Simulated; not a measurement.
## Redistribution: SiH(CH3)(OH)(SiH3) + SiH3(OH) → SiH(OH)2(SiH3) + SiH3(CH3)

Species: SiH(CH3)(OH)(SiH3), singlet; SiH3(OH) (silanol), singlet; SiH(OH)2(SiH3), singlet; SiH3(CH3), singlet. The partners trade CH3 for OH; both sit on Si, so the bond types are kept.

Shapes, held fixed at every level: PBE0-D4/def2-TZVP. Flexible molecules stand in one conformer, not always the lowest. Programs: an electronic-structure code. The zero-point and thermal change to 298 K, harmonic and unscaled (PBE0-D4/def2-TZVP), is +0.5 kJ/mol.

```json
{"level": "HF/def2-TZVPP", "kind": "Hartree–Fock", "ΔH(298 K) (kJ/mol)": "-17.5", "less CCSD(T)/CBS estimate": "+1.2", "core time (sum over the molecules)": "–"}
{"level": "B3LYP-D4/def2-TZVPP", "kind": "global hybrid", "ΔH(298 K) (kJ/mol)": "-19.8", "less CCSD(T)/CBS estimate": "-1.1", "core time (sum over the molecules)": "39 s"}
{"level": "BHLYP-D4/def2-TZVPP", "kind": "global hybrid", "ΔH(298 K) (kJ/mol)": "-18.5", "less CCSD(T)/CBS estimate": "+0.2", "core time (sum over the molecules)": "26 s"}
{"level": "PBE0-D4/def2-TZVPP", "kind": "global hybrid", "ΔH(298 K) (kJ/mol)": "-20.4", "less CCSD(T)/CBS estimate": "-1.7", "core time (sum over the molecules)": "24 s"}
{"level": "wB97M-V/def2-TZVPP", "kind": "range-separated hybrid", "ΔH(298 K) (kJ/mol)": "-20.3", "less CCSD(T)/CBS estimate": "-1.6", "core time (sum over the molecules)": "89 s"}
{"level": "CCSD/def2-TZVPP", "kind": "coupled cluster or CI", "ΔH(298 K) (kJ/mol)": "-19.0", "less CCSD(T)/CBS estimate": "-0.3", "core time (sum over the molecules)": "–"}
{"level": "CCSD(T)/CBS estimate", "kind": "coupled cluster or CI", "ΔH(298 K) (kJ/mol)": "-18.7", "less CCSD(T)/CBS estimate": "0.0", "core time (sum over the molecules)": "13 min"}
```

The highest level, CCSD(T)/CBS estimate, gives ΔH(298 K) = -18.7 kJ/mol; the levels span -20.4 to -17.5. The column of differences is taken from that level and isn't an error. No measured value is set beside it here. The CBS estimate extrapolates MP2 from def2-TZVPP and def2-QZVPP and adds CCSD(T) − MP2 in the triple-zeta set, cores frozen. Core time is wall time times threads, on shared x86 and Arm servers, and rough.

Time and hardware: 24 of the runs behind this (inputs of 6 to 12 atoms) took 0.7 s to 2.4 min of wall time each (median 4 s), on 2 to 4 threads of AMD EPYC 7R13 or Arm Neoverse V2 (where recorded), plus one NVIDIA H100 GPU for 2 of the runs. Of these: PBE0-D4/def2-TZVPP single point (4 runs), 0.7 to 3.6 s each on 2 to 4 threads; PBE0-D4/def2-TZVP vibrational analysis (4 runs), 18 s to 2.4 min each on 2 to 4 threads, plus one NVIDIA H100 GPU for one of the runs. Each time covers all that its run computed. Some hosts and some GPUs were shared, and the program was a development build.
